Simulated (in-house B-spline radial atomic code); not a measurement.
Spin-orbit splittings of orbital energies (j = l + 1/2 less j = l - 1/2) and ratios of mean radii (lower j over upper j) along the 48-electron series, configuration [Kr] 4d10 4f2. Computed with a radial B-spline atomic code at the basis-set limit: Dirac-Hartree-Fock, average of the configuration, finite nuclei.

For ions that NIST doesn't list, the configuration is carried over from the isoelectronic series.

| ion | Z | splitting of 3d (eV) | radius ratio of 3d | splitting of 4d (eV) | radius ratio of 4d | splitting of 3p (eV) | radius ratio of 3p |
| --- | --- | --- | --- | --- | --- | --- | --- |
| Pu46+ | 94 | 201.61 | 0.96083 | 60.535 | 0.97433 | 1012.81 | 0.88007 |
| Am47+ | 95 | 211.94 | 0.95996 | 64.016 | 0.97379 | 1071.26 | 0.87695 |
| Cm48+ | 96 | ? | ? | ? | ? | ? | ? |
| Bk49+ | 97 | 233.82 | 0.95818 | 71.431 | 0.9727 | 1197.37 | 0.87049 |
| Cf50+ | 98 | 245.4 | 0.95727 | 75.373 | 0.97214 | 1265.31 | 0.86715 |
| Es51+ | 99 | 257.4 | 0.95635 | 79.479 | 0.97157 | 1336.74 | 0.86374 |
| Fm52+ | 100 | ? | ? | ? | ? | ? | ? |
| Md53+ | 101 | 282.77 | 0.95448 | 88.198 | 0.97041 | 1490.83 | 0.85666 |
| No54+ | 102 | 296.16 | 0.95352 | 92.821 | 0.96982 | 1573.9 | 0.85299 |
| Lr55+ | 103 | 310.03 | 0.95256 | 97.626 | 0.96922 | 1661.23 | 0.84924 |
| Rf56+ | 104 | ? | ? | ? | ? | ? | ? |
| Db57+ | 105 | 339.26 | 0.9506 | 107.8 | 0.968 | 1849.8 | 0.84144 |
| Sg58+ | 106 | 354.65 | 0.9496 | 113.18 | 0.96737 | 1951.53 | 0.8374 |
| Bh59+ | 107 | 370.58 | 0.94859 | 118.77 | 0.96674 | 2058.6 | 0.83325 |
| Hs60+ | 108 | 387.04 | 0.94757 | 124.56 | 0.9661 | 2171.34 | 0.829 |

Problem. Fill in the row of Cm48+.

Solution. splitting of 3d (eV): 222.68; radius ratio of 3d: 0.95907; splitting of 4d (eV): 67.646; radius ratio of 4d: 0.97325; splitting of 3p (eV): 1132.75; radius ratio of 3p: 0.87376.

Problem. Fill in the row of Fm52+.

Solution. splitting of 3d (eV): 269.86; radius ratio of 3d: 0.95542; splitting of 4d (eV): 83.752; radius ratio of 4d: 0.97099; splitting of 3p (eV): 1411.84; radius ratio of 3p: 0.86024.

Problem. Fill in the row of Rf56+.

Solution. splitting of 3d (eV): 324.39; radius ratio of 3d: 0.95158; splitting of 4d (eV): 102.62; radius ratio of 4d: 0.96861; splitting of 3p (eV): 1753.12; radius ratio of 3p: 0.84539.

Problem. With what power of Z does the column «splitting of 3p (eV)» change over this range?

Solution. A fit of the logarithm of its size against log Z from Z = 94 to 108 has slope 5.49. An unscreened hydrogenic electron would give 4 at low Z; screening and relativity both raise the apparent power.

Cost: 15 timed runs behind this needed 0.52 to 1.9 s of wall time each (median 0.74 s), on one thread (processor not recorded).
